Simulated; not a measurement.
The numbers below are computed, except where a source is named.
All-electron atom: K in [Ar] 4s1 (the NIST ground configuration).

Code: a radial shooting solver on a logarithmic mesh with Libxc functionals. Model: scalar-relativistic Kohn-Sham, PBE, spin-polarised, spherical densities, point nucleus; open shells are filled with parallel spins first.

Energy parts (eV):
part                      energy
total                 -16383.769
kinetic                16482.086
electron-nucleus      -38991.671
Hartree                 7033.657
exchange-correlation    -907.840

Orbitals (lengths in bohr, moments of r in powers of bohr; <r^-3> diverges for s and p1/2; r(max) is where P^2 peaks; r(90%) holds 90 % of the orbital's charge):
| orbital | occ. | eigenvalue (eV) | r(max) | <r> | <r^-3> | r(90%) |
|---|---|---|---|---|---|---|
| 1s up | 1 | -3522.180 | 0.05302 | 0.08105 | - | 0.145 |
| 1s down | 1 | -3522.169 | 0.05302 | 0.08105 | - | 0.145 |
| 2s up | 1 | -353.3360 | 0.3181 | 0.3876 | - | 0.604 |
| 2s down | 1 | -353.3229 | 0.3181 | 0.3876 | - | 0.604 |
| 2p up | 3 | -280.0484 | 0.2627 | 0.3506 | 154.9 | 0.579 |
| 2p down | 3 | -280.0366 | 0.2627 | 0.3506 | 154.9 | 0.579 |
| 3s up | 1 | -35.2994 | 1.077 | 1.269 | - | 1.92 |
| 3s down | 1 | -35.2431 | 1.077 | 1.268 | - | 1.91 |
| 3p up | 3 | -18.7839 | 1.157 | 1.438 | 14.34 | 2.25 |
| 3p down | 3 | -18.6985 | 1.156 | 1.432 | 14.42 | 2.23 |
| 4s up | 1 | -2.5426 | 4.166 | 4.928 | - | 7.44 |
| 4p up | 0 | -0.9665 | 5.478 | 6.882 | 0.4447 | 10.6 |

The highest occupied level is 4s up at -2.543 eV. Spin moment in Bohr magnetons: 1.

Run on one thread of a shared host, so times are rough (Arm Neoverse N1): 0.2 s of CPU time, 0.2 s wall, 14 iterations on 2669 mesh points.
